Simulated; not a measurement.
Reactions of `C=C[SiH2]CN`.

Gas-phase electronic energies from the program, PBE0-D4/def2-TZVP geometries. CCSD(T)/CBS is the MP2 limit (def2-TZVPP, def2-QZVPP) plus CCSD(T) − MP2 in def2-TZVPP, frozen cores. This one scheme is used for every species. Functionals use def2-TZVPP. For Br outer-core shells are correlated without core-valence functions, which leaves a few kJ/mol of doubt a bond. Scalar relativity is left out up to krypton. One conformer a species, not always the lowest.

```json
{"reaction": "`C=C[SiH2]CN` + H₂ → `C=C[SiH3]` + CH₃NH₂", "ωB97M-V (kJ/mol)": "-35", "PBE-D4 (kJ/mol)": "-29", "B2PLYP (kJ/mol)": "-43", "CCSD(T)/CBS(def2) (kJ/mol)": "-35"}
{"reaction": "`C=C[SiH2]CN` + HCl → `NC[SiH2]Cl` + `C=C`", "ωB97M-V (kJ/mol)": "-108", "PBE-D4 (kJ/mol)": "-99", "B2PLYP (kJ/mol)": "-108", "CCSD(T)/CBS(def2) (kJ/mol)": "-106"}
{"reaction": "`C=C[SiH2]CN` + `Cl[SiH2]BBr` → `NC[SiH2][SiH2]Cl` + `C=CBBr`", "ωB97M-V (kJ/mol)": "-51", "PBE-D4 (kJ/mol)": "-56", "B2PLYP (kJ/mol)": "-53", "CCSD(T)/CBS(def2) (kJ/mol)": "-50"}
{"reaction": "`C=C[SiH2]CN` + `NBS` → `C=C[SiH2]S` + `NBCN`", "ωB97M-V (kJ/mol)": "-3", "PBE-D4 (kJ/mol)": "2", "B2PLYP (kJ/mol)": "-2", "CCSD(T)/CBS(def2) (kJ/mol)": "-3"}
{"reaction": "`C=C[SiH2]CN` + `CCC(C)S` → `NC[SiH2]S` + `C=CC(C)CC`", "ωB97M-V (kJ/mol)": "-82", "PBE-D4 (kJ/mol)": "-79", "B2PLYP (kJ/mol)": "-82", "CCSD(T)/CBS(def2) (kJ/mol)": "-82"}
{"reaction": "`C=C[SiH2]CN` + HCl → `C=CCl` + `NC[SiH3]`", "ωB97M-V (kJ/mol)": "51", "PBE-D4 (kJ/mol)": "46", "B2PLYP (kJ/mol)": "47", "CCSD(T)/CBS(def2) (kJ/mol)": "54"}
{"reaction": "`C=C[SiH2]CN` + `N=C[SiH3]` → `C=C[SiH2]C=N` + `NC[SiH3]`", "ωB97M-V (kJ/mol)": "-6", "PBE-D4 (kJ/mol)": "-2", "B2PLYP (kJ/mol)": "-5", "CCSD(T)/CBS(def2) (kJ/mol)": "-5"}
```

Largest T1 diagnostic: 0.012, for `N=C[SiH3]`.

Wall-clock times of runs on species here (2 to 18 atoms): PBE-D4/def2-TZVPP single point (20 runs), 0.1 to 7 s each on 2 to 4 threads, plus one NVIDIA H100 GPU for one of the runs; PBE0-D4/def2-TZVP vibrational analysis (17 runs), 0.15 s to 6.5 min each on 2 to 4 threads. They ran on various AMD EPYC, Arm Neoverse and Intel Xeon processors (where recorded). Some hosts and some GPUs were shared with other jobs. The program was a development build.
